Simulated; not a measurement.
Reaction (germylene formation by 1,1-elimination): `O[CH2][GeH2][OH]` → CH₃OH + `[OH][GeH]`

Calculated with an electronic-structure code (gas phase, PBE0-D4/def2-TZVP geometries, no zero-point term in ΔE). CCSD(T)/CBS adds triple-zeta CCSD(T) − MP2 to the extrapolated MP2 energy (def2 sets, frozen cores). This one scheme is used for every species. Functionals use def2-TZVPP. For Ge outer-core shells are correlated without core-valence functions, which leaves a few kJ/mol of doubt a bond. Scalar relativity is left out up to krypton. Each species was taken in one conformer, which may not be the lowest.

| level | ΔE (kJ/mol) | difference from CCSD(T)/CBS |
| --- | --- | --- |
| PBE0-D4 | 82.4 | 4.2 |
| r2SCAN0-D4 | 91.0 | 12.8 |
| ωB97X-V | 84.7 | 6.5 |
| B2PLYP | 65.3 | -12.9 |
| r2SCAN | 81.4 | 3.2 |
| r2SCANh | 84.4 | 6.2 |
| RPA@PBE/def2-TZVPP | 72.0 | -6.2 |
| HF/def2-TZVPP | 64.5 | -13.7 |
| SCS-MP2/def2-TZVPP | 84.8 | 6.6 |
| CCSD/def2-TZVPP | 83.9 | 5.7 |
| CCSD(T)/CBS | 78.2 | 0 |

Largest T1 diagnostic among the species: 0.016.

From r2SCAN to r2SCAN0 (25 % exact exchange), in def2-TZVPP and without D4, ΔE moves by +7.4 kJ/mol. In def2-TZVPP, CCSD(T) changes the Hartree–Fock value by +21.0 kJ/mol (the triples alone add +1.6 kJ/mol) and MP2 changes it by +32.1 kJ/mol.

CCSD(T)/CBS has its own doubt, a few kJ/mol and more with outer-core shells, so smaller differences from it don't rank the levels.

Wall-clock times of runs on species here (4 to 10 atoms): PBE0-D4/def2-TZVPP single point (3 runs), 1.1 to 2.1 s each; wB97X-V/def2-TZVPP single point (3 runs), 2.6 to 4.7 s each; CCSD(T)/def2-TZVPP single point (3 runs), 5.5 to 99 s each; PBE0-D4/def2-TZVP vibrational analysis (3 runs), 14 to 94 s each. They ran on 2 to 4 threads of AMD EPYC 7B13 or AMD EPYC 7R13 (where recorded). Some hosts were shared with other jobs. The program was a development build.
